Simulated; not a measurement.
Rg, 111 electrons, occupied as [Rn] 5f14 6d9.5 7s1 7p0.5 (fractional occupations, a model configuration). Calculated with a radial shooting solver on a logarithmic mesh with Libxc functionals: Dirac Kohn-Sham, LDA (Slater exchange, Perdew-Wang correlation), spin-unpolarised, spherical densities, point nucleus; open shells fill j = l - 1/2 first. Some entries of the table are withheld. Estimate them.

| orbital | occ. | eigenvalue (eV) | <1/r> (bohr^-1) |
|---|---|---|---|
| 1s1/2 | 2 | -188024.4 | 187.3 |
| 2s1/2 | 2 | -38037.72 | 49.89 |
| 2p1/2 | 2 | (1) | (2) |
| 2p3/2 | 4 | (3) | (4) |
| 3s1/2 | 2 | -10149.26 | 17.38 |
| 3p1/2 | 2 | -9615.029 | 17.18 |
| 3p3/2 | 4 | -7118.076 | 11.57 |
| 3d3/2 | 4 | -6366.233 | (5) |
| 3d5/2 | 6 | -5937.152 | (6) |
| 4s1/2 | 2 | -2875.829 | 7.358 |
| 4p1/2 | 2 | (7) | 7.208 |
| 4p3/2 | 4 | (8) | 5.297 |
| 4d3/2 | 4 | -1553.234 | 5.132 |
| 4d5/2 | 6 | -1438.435 | 4.833 |
| 4f5/2 | 6 | -959.8649 | (9) |
| 4f7/2 | 8 | -926.2249 | (10) |
| 5s1/2 | 2 | -734.9330 | 3.386 |
| 5p1/2 | 2 | -626.0915 | 3.257 |
| 5p3/2 | 4 | -424.0033 | 2.515 |
| 5d3/2 | 4 | -272.6966 | 2.310 |
| 5d5/2 | 6 | -244.1677 | 2.186 |
| 6s1/2 | 2 | -128.0809 | 1.485 |
| 6p1/2 | 2 | -90.1569 | 1.361 |
| 5f5/2 | 6 | -66.8858 | 1.801 |
| 5f7/2 | 8 | -61.0548 | 1.753 |
| 6p3/2 | 4 | -49.6278 | 1.040 |
| 7s1/2 | 1 | -9.5202 | 0.5097 |
| 6d3/2 | 4 | -9.4377 | 0.7515 |
| 6d5/2 | 5.5 | -6.6197 | 0.6840 |
| 7p1/2 | 0.5 | -3.0899 | 0.3786 |
| 7p3/2 | 0 | -0.9730 | 0.2516 |

Answer. 
(1) 2p1/2 eigenvalue (eV): -36829.08
(2) 2p1/2 <1/r> (bohr^-1): 49.48
(3) 2p3/2 eigenvalue (eV): -26484.44
(4) 2p3/2 <1/r> (bohr^-1): 28.43
(5) 3d3/2 <1/r> (bohr^-1): 11.47
(6) 3d5/2 <1/r> (bohr^-1): 10.64
(7) 4p1/2 eigenvalue (eV): -2626.007
(8) 4p3/2 eigenvalue (eV): -1917.331
(9) 4f5/2 <1/r> (bohr^-1): 4.620
(10) 4f7/2 <1/r> (bohr^-1): 4.509

Run time: the run behind this needed 0.33 s on one thread (processor not recorded).
